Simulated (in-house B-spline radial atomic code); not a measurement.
Spin-orbit splittings of orbital energies (j = l + 1/2 less j = l - 1/2) and ratios of mean radii (lower j over upper j) along the 57-electron series, configuration [Kr] 4d10 4f11. Computed with a radial B-spline atomic code at the basis-set limit: Dirac-Hartree-Fock, average of the configuration, finite nuclei.

For ions that NIST doesn't list, the configuration is carried over from the isoelectronic series.

| ion | Z | splitting of 4d (eV) | radius ratio of 4d | splitting of 4p (eV) | radius ratio of 4p | splitting of 4f (eV) | radius ratio of 4f |
| --- | --- | --- | --- | --- | --- | --- | --- |
| Np36+ | 93 | 50.365 | 0.97249 | 265.16 | 0.90644 | 13.669 | 0.98679 |
| Pu37+ | 94 | 53.397 | 0.97197 | 282.14 | 0.90422 | 14.616 | 0.98652 |
| Am38+ | 95 | 56.565 | 0.97145 | 300.07 | 0.90194 | 15.61 | 0.98625 |
| Cm39+ | 96 | 59.874 | 0.97092 | 318.99 | 0.8996 | 16.651 | 0.98598 |
| Bk40+ | 97 | 63.328 | 0.97038 | 338.95 | 0.89721 | 17.741 | 0.9857 |
| Cf41+ | 98 | 66.932 | 0.96983 | 359.99 | 0.89476 | 18.883 | 0.98541 |
| Es42+ | 99 | 70.69 | 0.96927 | 382.18 | 0.89224 | 20.076 | 0.98512 |
| Fm43+ | 100 | 74.606 | 0.9687 | 405.57 | 0.88966 | 21.323 | 0.98483 |
| Md44+ | 101 | ? | ? | ? | ? | ? | ? |
| No45+ | 102 | 82.933 | 0.96754 | 456.26 | 0.88429 | 23.984 | 0.98423 |
| Lr46+ | 103 | ? | ? | ? | ? | ? | ? |
| Rf47+ | 104 | ? | ? | ? | ? | ? | ? |
| Db48+ | 105 | 96.729 | 0.96573 | 543.08 | 0.87569 | 28.417 | 0.98329 |
| Sg49+ | 106 | 101.7 | 0.96512 | 575.22 | 0.87267 | 30.019 | 0.98297 |
| Bh50+ | 107 | 106.85 | 0.96449 | 609.13 | 0.86957 | 31.685 | 0.98264 |
| Hs51+ | 108 | 112.21 | 0.96385 | 644.89 | 0.86638 | 33.418 | 0.98231 |

(1) Fill in the row of Md44+.

(2) Fill in the row of Lr46+.

(3) Fill in the row of Rf47+.

(4) With what power of Z does the column «splitting of 4p (eV)» change over this range?

## Answers

(1) splitting of 4d (eV): 78.686; radius ratio of 4d: 0.96812; splitting of 4p (eV): 430.25; radius ratio of 4p: 0.88701; splitting of 4f (eV): 22.625; radius ratio of 4f: 0.98453.

(2) splitting of 4d (eV): 87.353; radius ratio of 4d: 0.96695; splitting of 4p (eV): 483.67; radius ratio of 4p: 0.8815; splitting of 4f (eV): 25.401; radius ratio of 4f: 0.98392.

(3) splitting of 4d (eV): 91.95; radius ratio of 4d: 0.96634; splitting of 4p (eV): 512.59; radius ratio of 4p: 0.87863; splitting of 4f (eV): 26.879; radius ratio of 4f: 0.9836.

(4) A fit of the logarithm of its size against log Z from Z = 93 to 108 has slope 5.94. An unscreened hydrogenic electron would give 4 at low Z; screening and relativity both raise the apparent power.

Cost: 16 timed runs behind this took 0.6 to 1.6 s of wall time each (median 0.86 s), on one thread (processor not recorded).
